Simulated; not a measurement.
Born–Oppenheimer molecular dynamics of ClH3Sn (5 atoms, charge 0, multiplicity 1). It goes on from the last frame of an earlier run, with new velocities.

Method: RKS BLYP-D4/def2-TZVP.

```yaml
ensemble: NVT, Nosé–Hoover chain
time_step: 0.5 fs
steps_asked: 150
set_temperature: 700 K
thermostat: time constant 100 fs, chain length 3
seed: 760464
```

First frame:

```xyz
5
Properties=species:S:1:pos:R:3
Sn -0.058 -0.003 0.019
H 0.083 0.024 1.807
Cl 2.201 0.003 -0.775
H -0.705 1.498 -0.658
H -0.813 -1.323 -0.551
```

Q: What does the run give?

A: The run went to its last step.

| Quantity | Value |
| --- | --- |
| steps done | 150 |
| time covered | 75 fs |
| mean temperature over the second half | 534 K |
| spread of the potential energy over the second half | 19.8 meV per atom |
| mean potential energy of the second half above the start | 16.2 meV per atom |

The conserved energy stayed within 0.3 meV per atom of its start (net change -0.21 meV per atom), so the integration is sound. The mean temperature of the second half is 24 % below the set value. A run of 0.075 ps of so small a system gives no equilibrium averages.

Q: What happens to the structure?

A: The same pairs are bonded in the first frame and the last. Pairs count as bonded within 1.25 times the sum of covalent radii (0.12 Å more for H–H). Another seed would give other details.

Q: How do temperature and energy run in time?

A: 
| time (fs) | T (K) | potential energy less start (eV) | conserved less start (meV/atom) |
| --- | --- | --- | --- |
| 0.0 | 700 | 0.000 | 0.00 |
| 3.5 | 711 | -0.005 | -0.08 |
| 7.0 | 426 | 0.107 | 0.06 |
| 10.5 | 624 | 0.029 | -0.05 |
| 14.0 | 212 | 0.190 | 0.10 |
| 17.5 | 412 | 0.113 | 0.08 |
| 21.0 | 743 | -0.016 | -0.18 |
| 24.5 | 312 | 0.153 | 0.18 |
| 28.0 | 785 | -0.030 | -0.12 |
| 31.5 | 342 | 0.144 | 0.08 |
| 35.0 | 315 | 0.155 | 0.14 |
| 38.5 | 811 | -0.038 | -0.23 |
| 42.0 | 201 | 0.203 | 0.27 |
| 45.5 | 837 | -0.044 | -0.16 |
| 49.0 | 514 | 0.085 | 0.07 |
| 52.5 | 338 | 0.155 | 0.16 |
| 56.0 | 880 | -0.054 | -0.20 |
| 59.5 | 148 | 0.234 | 0.25 |
| 63.0 | 584 | 0.064 | -0.13 |
| 66.5 | 498 | 0.102 | 0.04 |
| 70.0 | 205 | 0.218 | 0.20 |
| 73.5 | 936 | -0.064 | -0.12 |

Time of the run: 2.9 min on 2 threads of Arm Neoverse V2, with other jobs on the host, peak memory 0.16 GiB.
